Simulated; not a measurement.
Reactions of C$_{4}$H$_{7}$ClO, SMILES `CC(O)=C(C)Cl`.

Computed with an electronic-structure code on PBE0-D4/def2-TZVP structures; ΔE is electronic, products minus reactants. CCSD(T)/CBS adds triple-zeta CCSD(T) − MP2 to the extrapolated MP2 energy (def2 sets, frozen cores). Double bonds are as drawn, so ΔE can hold a change between cis and trans. Functionals use def2-TZVPP. def2 core potentials past Kr. For Se, Sn, Te outer-core shells are correlated without core-valence functions, which leaves a few kJ/mol of doubt a bond. Scalar relativity is left out up to krypton. One conformer a species, not always the lowest.

```
                                                                reaction  PBE-D4 (kcal/mol)  CCSD(T)/CBS(def2) (kcal/mol)
`C/C(O)=C(\C)Cl` + `C[NH][SnH2][OH]` → `C[NH][SnH2][O]C` + `C/C(Cl)=C\O`               22.4                          22.6
       `C/C(O)=C(\C)Cl` + dimethyl telluride → `CC[Te]C` + `C/C(O)=C/Cl`                3.2                           2.7
           `C/C(O)=C(\C)Cl` + `C[SiH2]SS` → `C[SiH2]SSC` + `C/C(O)=C/Cl`                0.4                           1.0
         `C/C(O)=C(\C)Cl` + `OC(O)[SeH]` → `COC(O)[SeH]` + `C/C(Cl)=C\O`               19.3                          18.3
```

Largest T1 diagnostic: 0.013, for `C[NH][SnH2][OH]`.

Wall times of runs on species here: PBE0-D4/def2-TZVP vibrational analysis (8 runs), 88 s to 3.6 min each. They ran on 2 to 4 threads of various AMD EPYC, Arm Neoverse and Intel Xeon processors (where recorded), plus one NVIDIA H100 GPU for one of the runs. Some shared hosts and GPUs; development build.
